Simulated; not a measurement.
Geometry (Å), basis def2-TZVP:
```xyz
3

Os     0.00000     0.00000    -0.38115
O      0.00000     0.00000     2.56526
C      0.00000     0.00000     1.40752
```

Output of a run of the program:

```
Functional definition: PBE
integrals: 0.03 GiB planned
683 factors; their error is unknown
mean field: 0.29 GiB planned
mean field evaluation 1: about -5539.1033 eV, gradient 4.9e1 eV
mean field evaluation 2: about -5211.5712 eV, gradient 2.0e2 eV
mean field evaluation 4: about -5541.5230 eV, gradient 4.4e1 eV
mean field evaluation 8: about -5549.4755 eV, gradient 6.1e-1 eV
mean field evaluation 16: about -5549.4761 eV, gradient 4.2e-4 eV
mean field evaluation 32: about -5549.1357 eV, gradient 6.6e-5 eV
mean field evaluation 64: about -5549.4761 eV, gradient 3.9e-6 eV
mean field evaluation 96: about -5548.1301 eV, gradient 3.8e-1 eV
mean field evaluation 128: about -5549.4761 eV, gradient 1.0e-5 eV
mean field -5549.47610818 eV, -203.9394854056 hartree, gradient 1.0e-5 eV, S^2 2.022239; 11 other end points of the search recorded, 0 dependent functions left out
the calculation of the forces begins
reference -5549.47613874 eV, -203.9394865286 hartree; 16, 14 occupied and 86, 88 virtual orbitals, 683 factors
relax step   1: F+E_penalty+E_count = -5549.47610818 eV  Δ(F+E_penalty+E_count) = +0.000e0 eV  max|allowed force component| = 1.760e0 eV/Å  Δτ_max = 0.0000 Å  (418 SCF iters, accepted)
these checks for a lower state are left out or cut short: starts, cluster_reference, orbital_swaps, neighbouring_geometries, increment
integrals: 0.03 GiB planned
683 factors; their error is unknown
mean field: 0.29 GiB planned
mean field -5549.48815920 eV, -203.9399282726 hartree, gradient 9.7e-6 eV, S^2 2.022227; 0 other end points of the search recorded, 0 dependent functions left out
the calculation of the forces begins
reference -5549.48818972 eV, -203.9399293939 hartree; 16, 14 occupied and 86, 88 virtual orbitals, 683 factors
relax step   2: F+E_penalty+E_count = -5549.48815920 eV  Δ(F+E_penalty+E_count) = -1.205e-2 eV  max|allowed force component| = 3.917e-1 eV/Å  Δτ_max = 0.0066 Å  (43 SCF iters, accepted)
these checks for a lower state are left out or cut short: starts, cluster_reference, orbital_swaps, neighbouring_geometries, increment
integrals: 0.03 GiB planned
683 factors; their error is unknown
mean field: 0.29 GiB planned
mean field -5549.48883145 eV, -203.9399529772 hartree, gradient 1.2e-5 eV, S^2 2.022057; 0 other end points of the search recorded, 0 dependent functions left out
the calculation of the forces begins
reference -5549.48886195 eV, -203.9399540980 hartree; 16, 14 occupied and 86, 88 virtual orbitals, 683 factors
relax step   3: F+E_penalty+E_count = -5549.48883145 eV  Δ(F+E_penalty+E_count) = -6.722e-4 eV  max|allowed force component| = 2.384e-2 eV/Å  Δτ_max = 0.0026 Å  (39 SCF iters, accepted)
these checks for a lower state are left out or cut short: starts, cluster_reference, orbital_swaps, neighbouring_geometries, increment
integrals: 0.03 GiB planned
683 factors; their error is unknown
mean field: 0.29 GiB planned
mean field -5549.48884036 eV, -203.9399533047 hartree, gradient 1.2e-5 eV, S^2 2.022093; 0 other end points of the search recorded, 0 dependent functions left out
the calculation of the forces begins
reference -5549.48887086 eV, -203.9399544255 hartree; 16, 14 occupied and 86, 88 virtual orbitals, 683 factors
relax step   4: F+E_penalty+E_count = -5549.48884036 eV  Δ(F+E_penalty+E_count) = -8.913e-6 eV  max|allowed force component| = 8.955e-3 eV/Å  Δτ_max = 0.0005 Å  (40 SCF iters, accepted)
these checks for a lower state are left out or cut short: starts, cluster_reference, orbital_swaps, neighbouring_geometries, increment
integrals: 0.03 GiB planned
683 factors; their error is unknown
mean field: 0.29 GiB planned
mean field evaluation 160: about -5549.4888 eV, gradient 1.6e-5 eV
mean field -5549.48884078 eV, -203.9399533202 hartree, gradient 8.0e-6 eV, S^2 2.022092; 0 other end points of the search recorded, 0 dependent functions left out
the calculation of the forces begins
reference -5549.48887128 eV, -203.9399544409 hartree; 16, 14 occupied and 86, 88 virtual orbitals, 683 factors
relax step   5: F+E_penalty+E_count = -5549.48884078 eV  Δ(F+E_penalty+E_count) = -4.196e-7 eV  max|allowed force component| = 1.663e-5 eV/Å  Δτ_max = 0.0001 Å  (28 SCF iters, accepted)
integrals: 0.03 GiB planned
683 factors; their error is unknown
mean field: 0.29 GiB planned
mean field evaluation 192: about -5549.4888 eV, gradient 2.1e-6 eV
mean field evaluation 224: about -5549.1554 eV, gradient 4.7e-6 eV
mean field evaluation 256: about -5548.8211 eV, gradient 8.9e0 eV
mean field -5549.48884078 eV, -203.9399533202 hartree, gradient 8.0e-6 eV, S^2 2.022092; 12 other end points of the search recorded, 0 dependent functions left out
the calculation of the forces begins
reference -5549.48887128 eV, -203.9399544409 hartree; 16, 14 occupied and 86, 88 virtual orbitals, 683 factors
Total energy: -5549.48887128 eV, -203.9399544409 hartree
Atom 0 at    -0.000000     0.000000    -0.378450 Å, force    -0.000000     0.000000    -0.000005 eV/Å
Atom 1 at    -0.000000     0.000000     2.571584 Å, force     0.000000     0.000000    -0.000011 eV/Å
Atom 2 at     0.000000    -0.000000     1.398496 Å, force     0.000000    -0.000000     0.000017 eV/Å
Dipole moment:    -0.000000    -0.000000    -0.633698 e Å
```

Problem. Write an input that produces this run.

Solution. One answer among several that fit: 
Input:
```yaml
crystal:
  periodic: [false, false, false]
  atoms:
    - {symbol: Os, position_ang: [-0.00000000, -0.00000000, -0.38114701]}
    - {symbol: O, position_ang: [0.00000000, 0.00000000, 2.56525717]}
    - {symbol: C, position_ang: [0.00000000, 0.00000000, 1.40751920]}
basis:
  gaussian:
    orbitals: def2-TZVP
hamiltonian:
  xc: {name: PBE}
magnetization: {spin_polarized: true, initial_magnetization: 2}
relax: {f_tol: 0.003, max_steps: 100}
```
